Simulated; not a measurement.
Reaction (ligand exchange at the Si–N bond): `N[Si](O)(Cl)Cl` + CH₃OH → `CO[Si](O)(Cl)Cl` + NH₃

Computed with an electronic-structure code on PBE0-D4/def2-TZVP structures; ΔE is electronic, products minus reactants. CCSD(T)/CBS is the MP2 limit (def2-TZVPP, def2-QZVPP) plus CCSD(T) − MP2 in def2-TZVPP, frozen cores. This one scheme is used for every species. Functionals use def2-TZVPP. Each species was taken in one conformer, which may not be the lowest.

```json
{"level": "ωB97M-V", "ΔE (kJ/mol)": "-46.7"}
{"level": "B2PLYP", "ΔE (kJ/mol)": "-47.4"}
```

Q: What does CCSD(T)/CBS give? (An estimate is asked.)

A: Computed: -47.9 kJ/mol. The listed levels differ from it by 1.2, 0.5 kJ/mol.

Largest T1 diagnostic among the species: 0.010.

The D4 term adds −4.0 kJ/mol with B3LYP and −2.5 kJ/mol with PBE0; it sums over pairs of atoms, weighted by their polarisabilities, and B3LYP, whose exchange is more repulsive, gets the larger term.

B3LYP here is the variant with VWN-RPA as its local correlation; programs differ in this.

CCSD(T)/CBS has its own doubt, a few kJ/mol and more with outer-core shells, so smaller differences from it don't rank the levels.

Wall times of runs on species here: CCSD(T)/def2-QZVPP single point (3 runs), 10 to 87 s each. They ran on 2 threads of AMD EPYC 7R13 (where recorded), plus one NVIDIA H100 GPU for one of the runs. Some shared hosts and GPUs; development build.
